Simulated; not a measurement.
Reaction (ligand exchange at the Si–C bond): `F[SiH2]C(F)[SiH3]` + `N=C(N)S` → `N=C(S)N[SiH2]F` + `FC[SiH3]`

Calculated with an electronic-structure code (gas phase, PBE0-D4/def2-TZVP geometries, no zero-point term in ΔE). CCSD(T)/CBS is the MP2 limit (def2-TZVPP, def2-QZVPP) plus CCSD(T) − MP2 in def2-TZVPP, frozen cores. DFT in def2-TZVPP. Each species was taken in one conformer, which may not be the lowest.

| level | ΔE (kJ/mol) |
| --- | --- |
| ωB97M-V | -77.4 |
| B2PLYP | -81.4 |
| PBE | -69.2 |
| HF/def2-TZVPP | -89.1 |
| MP2/def2-TZVPP | -86.0 |
| CCSD/def2-TZVPP | -83.0 |
| MP2/def2-QZVPP | -85.8 |
| CCSD/CBS(def2) | -81.9 |

(1) What does CCSD(T)/CBS give? (Estimate.)

Largest T1 diagnostic among the species: 0.014.

Results:

(1) The calculation gave: -81.1 kJ/mol. The listed levels differ from it by 3.7, -0.3, 11.9, -8.0, -4.9, -1.9, -4.7, -0.8 kJ/mol.

From PBE to PBE0 (25 % exact exchange), in def2-TZVPP and without D4, ΔE moves by −4.8 kJ/mol. In def2-TZVPP, CCSD(T) changes the Hartree–Fock value by +6.9 kJ/mol (the triples alone add +0.8 kJ/mol) and MP2 changes it by +3.0 kJ/mol.

CCSD(T)/CBS has its own doubt, a few kJ/mol and more with outer-core shells, so smaller differences from it don't rank the levels.

Wall times of runs on species here (8 to 11 atoms): PBE0-D4/def2-TZVPP single point (4 runs), 0.85 to 3.3 s each; CCSD(T)/def2-TZVPP single point (4 runs), 8.5 s to 4.3 min each. They ran on 2 to 4 threads of various Arm Neoverse and Intel Xeon processors. The hosts were shared, and the program was a development build.
